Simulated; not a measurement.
Reaction (formal loss of a carbene): `CC(F)[SiH2]F` → `C[SiH2]F` + `[CH]F`

Calculated with an electronic-structure code (gas phase, PBE0-D4/def2-TZVP geometries, no zero-point term in ΔE). CCSD(T)/CBS is the MP2 limit (def2-TZVPP, def2-QZVPP) plus CCSD(T) − MP2 in def2-TZVPP, frozen cores. This one scheme is used for every species. DFT in def2-TZVPP. B3LYP here is the variant with VWN-RPA as its local correlation; programs differ in this. One conformer a species, not always the lowest.

```
             level  ΔE (kJ/mol)  difference from CCSD(T)/CBS
            PBE-D4        360.4                         17.9
         r2SCAN-D4        363.1                         20.6
           PBE0-D4        366.2                         23.7
          B3LYP-D4        343.7                          1.2
            B2PLYP        340.3                         -2.2
               PBE        353.1                         10.6
              PBE0        360.0                         17.5
             B3LYP        332.1                        -10.4
    MP2/def2-TZVPP        361.0                         18.5
SCS-MP2/def2-TZVPP        344.6                          2.1
   CCSD/def2-TZVPP        332.9                         -9.6
    MP2/def2-QZVPP        364.7                         22.2
SCS-MP2/def2-QZVPP        347.9                          5.4
      HF/CBS(def2)        294.6                        -47.9
     MP2/CBS(def2)        367.8                         25.3
    CCSD/CBS(def2)        339.7                         -2.8
       CCSD(T)/CBS        342.5                            0
```

Largest T1 diagnostic among the species: 0.018.

The D4 term adds +11.6 kJ/mol with B3LYP and +6.3 kJ/mol with PBE0; it sums over pairs of atoms, weighted by their polarisabilities, and B3LYP, whose exchange is more repulsive, gets the larger term. From PBE to PBE0 (25 % exact exchange), in def2-TZVPP and without D4, ΔE moves by +6.9 kJ/mol. In def2-TZVPP, CCSD(T) changes the Hartree–Fock value by +40.3 kJ/mol (the triples alone add +2.8 kJ/mol) and MP2 changes it by +65.6 kJ/mol.

CCSD(T)/CBS has its own doubt, a few kJ/mol and more with outer-core shells, so smaller differences from it don't rank the levels.

Wall times of runs on species here (3 to 11 atoms): PBE-D4/def2-TZVPP single point (3 runs), 0.75 to 2 s each on 2 to 4 threads; PBE0-D4/def2-TZVPP single point (3 runs), 0.71 to 2.3 s each on 2 to 4 threads; B3LYP-D4/def2-TZVPP single point (3 runs), 0.76 to 3.5 s each on 2 to 4 threads; CCSD(T)/def2-QZVPP single point, 8.5 s on 2 threads; PBE0-D4/def2-TZVP relaxation (3 runs), 6 to 19 s each on 2 to 4 threads; PBE0-D4/def2-TZVP vibrational analysis (2 runs), 5.5 to 59 s each on 2 threads. They ran on AMD EPYC 7R13 or Arm Neoverse V2 (where recorded). Some hosts were shared, so the times are rough. The program was a development build.
